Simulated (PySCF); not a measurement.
C2H5Se, charge -1, singlet, geometry from GFN2-xTB (a state made from the parent by changing its charge); DF-PBE0/aug-cc-pVDZ (PySCF).

PySCF was given this input:
```python
from pyscf import gto, scf, dft

mol = gto.Mole()
mol.atom = '''
    C    -2.04914420   -0.45445315    0.14806888
    C    -0.64124593   -1.00220188    0.21913453
    Se    0.71337818    0.37887409   -0.09588612
    H    -2.23218711   -0.02019261   -0.83311408
    H    -2.77920323   -1.24914349    0.32796763
    H    -2.18435615    0.32680510    0.89383038
    H    -0.48249987   -1.77457165   -0.53654602
    H    -0.43427087   -1.42468630    1.20476971
'''
mol.basis = 'aug-cc-pvdz'
mol.charge = -1
mol.verbose = 4
mol.symmetry = True
mol.build()

mf = dft.RKS(mol)
mf.xc = 'pbe0'
mf.irrep_nelec = {"A'": 36, 'A"': 16}
mf = mf.density_fit(auxbasis='def2-universal-jkfit')
mf.kernel()
mf.analyze()
```

The log (banner, timings and long lists left out):

```
PySCF version 2.14.0

[INPUT] verbose = 4
[INPUT] num. atoms = 8
[INPUT] num. electrons = 52
[INPUT] charge = -1
[INPUT] spin (= nelec alpha-beta = 2S) = 0
[INPUT] symmetry True subgroup None
[INPUT] Mole.unit = angstrom
[INPUT] Symbol           X                Y                Z      unit          X                Y                Z       unit  Magmom
[INPUT]  1 C     -2.049144200000  -0.454453150000   0.148068880000 AA   -3.872321327741  -0.858791989946   0.279809630771 Bohr   0.0
[INPUT]  2 C     -0.641245930000  -1.002201880000   0.219134530000 AA   -1.211779186192  -1.893887074724   0.414104246135 Bohr   0.0
[INPUT]  3 Se     0.713378180000   0.378874090000  -0.095886120000 AA    1.348089383441   0.715968265794  -0.181198505947 Bohr   0.0
[INPUT]  4 H     -2.232187110000  -0.020192610000  -0.833114080000 AA   -4.218222296684  -0.038158502640  -1.574357441719 Bohr   0.0
[INPUT]  5 H     -2.779203230000  -1.249143490000   0.327967630000 AA   -5.251932949207  -2.360539086383   0.619768998423 Bohr   0.0
[INPUT]  6 H     -2.184356150000   0.326805100000   0.893830380000 AA   -4.127834882009   0.617572135111   1.689094620016 Bohr   0.0
[INPUT]  7 H     -0.482499870000  -1.774571650000  -0.536546020000 AA   -0.911792609438  -3.353454406918  -1.013925031025 Bohr   0.0
[INPUT]  8 H     -0.434270870000  -1.424686300000   1.204769710000 AA   -0.820653008177  -2.692266920420   2.276684795072 Bohr   0.0

nuclear repulsion = 160.033380229242
point group symmetry = Cs
symmetry origin: [ 4.07587980e-09 -2.59374184e-09  8.70763157e-18]
symmetry axis x: [ 0.40482221 -0.89857821  0.16934044]
symmetry axis y: [ 0.91399244  0.39214673 -0.1041094 ]
symmetry axis z: [0.02714414 0.19692168 0.98004339]
num. orbitals of irrep A' = 82
num. orbitals of irrep A" = 45
number of shells = 50
number of NR pGTOs = 211
number of NR cGTOs = 127
basis = aug-cc-pvdz
ecp = {}

******** <class 'pyscf.df.df_jk.DFSymAdaptedRKS'> ********
method = DFSymAdaptedRKS
initial guess = minao
damping factor = 0
level_shift factor = 0
DIIS = <class 'pyscf.scf.diis.CDIIS'>
diis_start_cycle = 1
diis_space = 8
diis_damp = 0
SCF conv_tol = 1e-09
SCF conv_tol_grad = None
SCF max_cycles = 50
direct_scf = False
XC library pyscf.dft.libxc version 7.1.2
    S. Lehtola, C. Steigemann, M. J. T. Oliveira, and M. A. L. Marques,  SoftwareX 7, 1–5 (2018)
XC functionals = pbe0
    C. Adamo and V. Barone,  J. Chem. Phys. 110, 6158 (1999)
    M. Ernzerhof and G. E. Scuseria,  J. Chem. Phys. 110, 5029 (1999)
radial grids:
    Treutler-Ahlrichs [JCP 102, 346 (1995); DOI:10.1063/1.469408] (M4) radial grids

becke partition: Becke, JCP 88, 2547 (1988); DOI:10.1063/1.454033
pruning grids: <function nwchem_prune>
grids dens level: 3
symmetrized grids: True
atomic radii adjust function: <function treutler_atomic_radii_adjust>
small_rho_cutoff = 0
Freeze 52 electrons in irreps ["A'", 'A"']
    0 free electrons in irreps
Set gradient conv threshold to 3.16228e-05
Initial guess from minao.
tot grids = 97704
******** <class 'pyscf.df.df.DF'> ********
auxbasis = def2-universal-jkfit
init E= -2479.52165954575
HOMO (A") = 0.0148430596170148  LUMO (A') = -0.261214982981556  gap/eV = -7.51192

WARN: A' LUMO -0.261214982981556 < system HOMO 0.0148430596170148

WARN: A" HOMO 0.0148430596170148 > system LUMO -0.261214982981556

cycle= 1 E= -2479.97911922731  delta_E= -0.457  |g|= 0.379  |ddm|= 32.9
HOMO (A") = 0.0542898347151426  LUMO (A') = -0.231413026189012  gap/eV = -7.77437

WARN: A' LUMO -0.231413026189012 < system HOMO 0.0542898347151426

WARN: A" HOMO 0.0542898347151426 > system LUMO -0.231413026189012

cycle= 2 E= -2479.52232034127  delta_E= 0.457  |g|=  1.2  |ddm|= 24.7
HOMO (A") = 0.0486090198211375  LUMO (A') = -0.207650454637475  gap/eV = -6.97318

WARN: A' LUMO -0.207650454637475 < system HOMO 0.0486090198211375

WARN: A" HOMO 0.0486090198211375 > system LUMO -0.207650454637475

cycle= 3 E= -2480.04178587922  delta_E= -0.519  |g|= 0.0787  |ddm|= 7.99
HOMO (A") = 0.0403457840970289  LUMO (A') = -0.209159273556294  gap/eV = -6.78938

WARN: A' LUMO -0.209159273556294 < system HOMO 0.0403457840970289

WARN: A" HOMO 0.0403457840970289 > system LUMO -0.209159273556294

cycle= 4 E= -2480.04316929853  delta_E= -0.00138  |g|= 0.049  |ddm|=  5.9
HOMO (A") = 0.0364076033078762  LUMO (A') = -0.217508556677823  gap/eV = -6.90941

WARN: A' LUMO -0.217508556677823 < system HOMO 0.0364076033078762

WARN: A" HOMO 0.0364076033078762 > system LUMO -0.217508556677823

cycle= 5 E= -2480.04387030201  delta_E= -0.000701  |g|= 0.00825  |ddm|= 1.73
HOMO (A") = 0.0358846958798673  LUMO (A') = -0.218404982895356  gap/eV = -6.91957

WARN: A' LUMO -0.218404982895356 < system HOMO 0.0358846958798673

WARN: A" HOMO 0.0358846958798673 > system LUMO -0.218404982895356

cycle= 6 E= -2480.04389830068  delta_E= -2.8e-05  |g|= 0.00329  |ddm|= 0.905
HOMO (A") = 0.0356176259598766  LUMO (A') = -0.218483312744572  gap/eV = -6.91444

WARN: A' LUMO -0.218483312744572 < system HOMO 0.0356176259598766

WARN: A" HOMO 0.0356176259598766 > system LUMO -0.218483312744572

cycle= 7 E= -2480.04390361329  delta_E= -5.31e-06  |g|= 0.00105  |ddm|= 0.434
HOMO (A") = 0.0355023470322835  LUMO (A') = -0.218779906677603  gap/eV = -6.91937

WARN: A' LUMO -0.218779906677603 < system HOMO 0.0355023470322835

WARN: A" HOMO 0.0355023470322835 > system LUMO -0.218779906677603

cycle= 8 E= -2480.04390437276  delta_E= -7.59e-07  |g|= 0.000267  |ddm|= 0.146
HOMO (A") = 0.0354891155552965  LUMO (A') = -0.218850410186131  gap/eV = -6.92093

WARN: A' LUMO -0.218850410186131 < system HOMO 0.0354891155552965

WARN: A" HOMO 0.0354891155552965 > system LUMO -0.218850410186131

cycle= 9 E= -2480.04390442827  delta_E= -5.55e-08  |g|= 8.82e-05  |ddm|= 0.0293
HOMO (A") = 0.0354946937181988  LUMO (A') = -0.218819198648204  gap/eV = -6.92023

WARN: A' LUMO -0.218819198648204 < system HOMO 0.0354946937181988

WARN: A" HOMO 0.0354946937181988 > system LUMO -0.218819198648204

cycle= 10 E= -2480.04390443562  delta_E= -7.36e-09  |g|= 2.57e-05  |ddm|= 0.00536
HOMO (A") = 0.0354965559750826  LUMO (A') = -0.21881362499829  gap/eV = -6.92013

WARN: A' LUMO -0.21881362499829 < system HOMO 0.0354965559750826

WARN: A" HOMO 0.0354965559750826 > system LUMO -0.21881362499829

cycle= 11 E= -2480.04390443651  delta_E= -8.87e-10  |g|= 1.35e-05  |ddm|= 0.00727
HOMO (A") = 0.0354976266635658  LUMO (A') = -0.218812554767003  gap/eV = -6.92013

WARN: A' LUMO -0.218812554767003 < system HOMO 0.0354976266635658

WARN: A" HOMO 0.0354976266635658 > system LUMO -0.218812554767003

Extra cycle  E= -2480.04390443659  delta_E= -7.82e-11  |g|= 1.78e-05  |ddm|= 0.00217
converged SCF energy = -2480.04390443659
**** SCF Summaries ****
Total Energy =                       -2480.043904436586672
Nuclear Repulsion Energy =             160.033380229241686
One-electron Energy =                -3764.806951549770929
Two-electron Energy =                 1124.729666883942627
Two-electron Coulomb Energy =         1224.034427874961239
DFT Exchange-Correlation Energy =      -99.304760991018554
HOMO-LUMO gap [eV] =                    -6.920132515723438
Wave-function symmetry = A'
occupancy for each irrep:     A'   A"
                              18    8
**** MO energy ****
MO #1 (A' #1), energy= -454.398640216316 occ= 2
MO #2 (A' #2), energy= -58.3427971018627 occ= 2
MO #3 (A' #3), energy= -52.3588208999953 occ= 2
MO #4 (A' #4), energy= -52.3528847904275 occ= 2
MO #5 (A" #1), energy= -52.3498774533697 occ= 2
MO #6 (A' #5), energy= -10.2572908153943 occ= 2
MO #7 (A' #6), energy= -10.2030901815242 occ= 2
MO #8 (A' #7), energy= -7.99331231852433 occ= 2
MO #9 (A' #8), energy= -5.93219983357099 occ= 2
MO #10 (A' #9), energy= -5.91128284228728 occ= 2
MO #11 (A" #2), energy= -5.89980947584148 occ= 2
MO #12 (A' #10), energy= -2.24993176468256 occ= 2
MO #13 (A' #11), energy= -2.24638455592795 occ= 2
MO #14 (A" #3), energy= -2.23693036026637 occ= 2
MO #15 (A" #4), energy= -2.22002770438372 occ= 2
MO #16 (A' #12), energy= -2.21926672877294 occ= 2
MO #17 (A' #13), energy= -0.806832870009941 occ= 2
MO #18 (A' #14), energy= -0.703177605602612 occ= 2
MO #19 (A' #15), energy= -0.593160324012682 occ= 2
MO #20 (A" #5), energy= -0.446268790359347 occ= 2
MO #21 (A' #16), energy= -0.424161159989946 occ= 2
MO #22 (A' #17), energy= -0.379990588884038 occ= 2
MO #23 (A" #6), energy= -0.337112426067996 occ= 2
MO #24 (A' #18), energy= -0.331425077763469 occ= 2
MO #25 (A" #7), energy= -0.259536418153227 occ= 2
MO #26 (A" #8), energy= 0.0354976266635658 occ= 2
MO #27 (A' #19), energy= -0.218812554767003 occ= 0
MO #28 (A' #20), energy= 0.0202618463376973 occ= 0
MO #29 (A' #21), energy= 0.0380604941002405 occ= 0
MO #30 (A' #22), energy= 0.0619233943482276 occ= 0
MO #31 (A' #23), energy= 0.0770497792496694 occ= 0
MO #32 (A" #9), energy= 0.0810048561117926 occ= 0
MO #33 (A' #24), energy= 0.0988961053116695 occ= 0
MO #34 (A' #25), energy= 0.109733892397998 occ= 0
 ** Mulliken pop on meta-lowdin orthogonal AOs  **
 ** Mulliken pop  **
 ** Mulliken atomic charges  **
charge of    0C =     -0.53769
charge of    1C =     -0.46248
charge of    2Se =      0.29866
charge of    3H =     -0.07145
charge of    4H =      0.17092
charge of    5H =     -0.07145
charge of    6H =     -0.16326
charge of    7H =     -0.16326

WARN: System has nonzero charge -1; the dipole moment is origin-dependent.
Location of origin: [0. 0. 0.]

Dipole moment(X, Y, Z, Debye):  6.54299,  6.51711, -1.49071
```
